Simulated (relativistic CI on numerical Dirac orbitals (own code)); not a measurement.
# One change at a time: Np⁶⁺

Base calculation: Dirac-Coulomb-Breit CI, KLI orbitals optimised for each configuration, a model potential for QED, unscaled Slater integrals.

Configurations in the expansion (outside the closed core [Xe] 4f14 5d10): 5f6s²6p⁶, 5f²6s²6p⁵, 6s²6p⁶6d, 5f6s²6p⁵6d, 6s²6p⁶7s, 6s²6p⁶5g, 6s²6p⁶7p, 5f6s²6p⁵6f, 5f6s6p⁶6d, 5f6s²6p⁵7s, 6s²6p⁶7d, 6s²6p⁶6f, 6s²6p⁶8s, 5f6s²6p⁵6g, 5f²6s6p⁶, 5f6s²6p⁵7p, 6s²6p⁶8p, 6s²6p⁶7f, 5f6s6p⁶6f, 6s6p⁶6d², 6s²6p⁶9s, 6s²6p⁶6g, 5f6s²6p⁵7d, 5f³6p⁶, 5f⁴6p⁵, 5f³6p⁵6d. Double excitations out of closed p, d and f shells are left out; levels of such configurations are missing from the list, as are those of other unlisted configurations, and high levels can miss mixing partners.

Variants: (1) QED terms removed. Shifts of the energy above 5f6s²6p⁶ ²F°5/2, in cm⁻¹, for the lowest level and the first level of each name with at least 55 % of one term (blank where a level changes its place among those of its configuration and J or its character, or is not in the variant):

| Level | Base | Δ(1) |
| --- | --- | --- |
| 5f6s²6p⁶ ²F°5/2 | 0.0 | 0.0 |
| 5f6s²6p⁶ ²F°7/2 | 8813.5 | -36.2 |
| 5f²6s²6p⁵ ⁴G°5/2 | 77992.6 | +342.8 |
| 5f²6s²6p⁵ ⁴G°7/2 | 83171.6 | +332.1 |
| 5f²6s²6p⁵ ⁴G°9/2 | 89630.0 | +312.3 |
| 5f²6s²6p⁵ ⁴I°13/2 | 94425.7 | +310.9 |
| 5f²6s²6p⁵ ⁴D°1/2 | 94478.0 | +333.7 |
| 5f²6s²6p⁵ ⁴G°11/2 | 96059.9 | +301.6 |
| 5f²6s²6p⁵ ⁴I°15/2 | 98142.1 | +286.7 |
| 5f²6s²6p⁵ ²H°11/2 | 106307.5 | +294.0 |
| 5f²6s²6p⁵ ⁴H°13/2 | 111534.1 | +284.7 |
| 5f²6s²6p⁵ ²K°15/2 | 115315.5 | +301.6 |
| 5f²6s²6p⁵ ²F°7/2 | 122515.8 | +306.6 |
| 5f²6s²6p⁵ ²I°13/2 | 131034.7 | +303.6 |
| 6s²6p⁶6d ²D3/2 | 131817.7 | -211.0 |
| 6s²6p⁶6d ²D5/2 | 142919.8 | -238.5 |
| 5f6s²6p⁵6d ⁴G5/2 | 196006.2 | +145.3 |
| 5f6s²6p⁵6d ⁴G7/2 | 203578.9 | +135.2 |

At this charge configurations can still be misplaced by up to about 7 % of their energy. Levels and lines within the n = 5 or 6 shells can be off by up to 10 % or somewhat more, and those that change n by about 2 %, since core polarisation is missing. Levels that differ in their count of f electrons can be misplaced by several ten thousand cm⁻¹, since the correlation energy of f electrons is missing or only estimated; rates across such gaps can be off by orders of magnitude.

Ionisation energy from the two ground configurations alone: base 88.58 eV. The NIST ASD value (theoretical) is 92 eV. The gap of more than 2 % comes from missing correlation, or from a tabulated value that is itself an estimate.

LS names give the leading component of a level, which can be under half, so a name can repeat, a term be missing and a line seem to break the LS rules.

Of two timed runs behind this, the shorter took 5.5 s of wall time and the longer 5.9 s, on one thread of Intel Xeon 6975P-C (Granite Rapids). The hosts were shared with other jobs.
